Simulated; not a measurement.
Bh XIV, configuration [Rn] 5f7 6d1 (not the ground configuration).

Method: scalar-relativistic Kohn-Sham, PBEsol, spin-unpolarised, spherical densities, finite nucleus; Fermi nuclear charge, rms radius 5.97 fm (estimated from 0.836 A^(1/3) + 0.57 fm); computed with a radial shooting solver on a logarithmic mesh with Libxc functionals.

Energy parts (hartree):
| part | energy |
|---|---|
| total | -41414.0176 |
| kinetic | 52831.3729 |
| electron-nucleus | -107689.9512 |
| Hartree | 14048.8938 |
| exchange-correlation | -604.3330 |

Orbitals (lengths in bohr, moments of r in powers of bohr; <r^-3> diverges for s and p1/2; r(max) is where P^2 peaks):
| orbital | occ. | eigenvalue (hartree) | <r^-3> | r(max) | <r^4> |
|---|---|---|---|---|---|
| 1s | 2 | -6250.307 | - | 0.005942 | 8.315e-08 |
| 2s | 2 | -1252.344 | - | 0.03749 | 0.00001045 |
| 2p | 6 | -973.0850 | 93190 | 0.03390 | 0.00001161 |
| 3s | 2 | -338.5360 | - | 0.1077 | 0.0003692 |
| 3p | 6 | -263.4624 | 24040 | 0.1147 | 0.0005119 |
| 3d | 10 | -213.2602 | 2256 | 0.09468 | 0.0004074 |
| 4s | 2 | -101.0831 | - | 0.2385 | 0.006958 |
| 4p | 6 | -76.70528 | 6844 | 0.2631 | 0.01073 |
| 4d | 10 | -57.57269 | 602.3 | 0.2656 | 0.01303 |
| 4f | 14 | -39.16332 | 141.1 | 0.2246 | 0.01221 |
| 5s | 2 | -32.02797 | - | 0.4775 | 0.1019 |
| 5p | 6 | -23.89711 | 1940 | 0.5397 | 0.1743 |
| 5d | 10 | -16.92757 | 152.8 | 0.5923 | 0.2873 |
| 5f | 7 | -10.34667 | 27.41 | 0.6544 | 0.5839 |
| 6s | 2 | -11.93305 | - | 0.9280 | 1.414 |
| 6p | 6 | -9.37004 | 514.8 | 1.078 | 2.605 |
| 6d | 1 | -7.04753 | 37.60 | 1.262 | 5.085 |

The highest occupied level is 6d at -191.77 eV. Summed over all electrons, <r^2> = 26.79 bohr^2, which gives a Langevin (diamagnetic) susceptibility term of -21.2 x 10^-6 cm^3/mol. The density falls to 0.001 e/bohr^3 at r = 2.43 bohr. The electron density at the nucleus is 2.563e+07 e/bohr^3 (large components only).

Time and hardware: the calculation behind this took 0.26 s of wall time on one thread (processor not recorded).
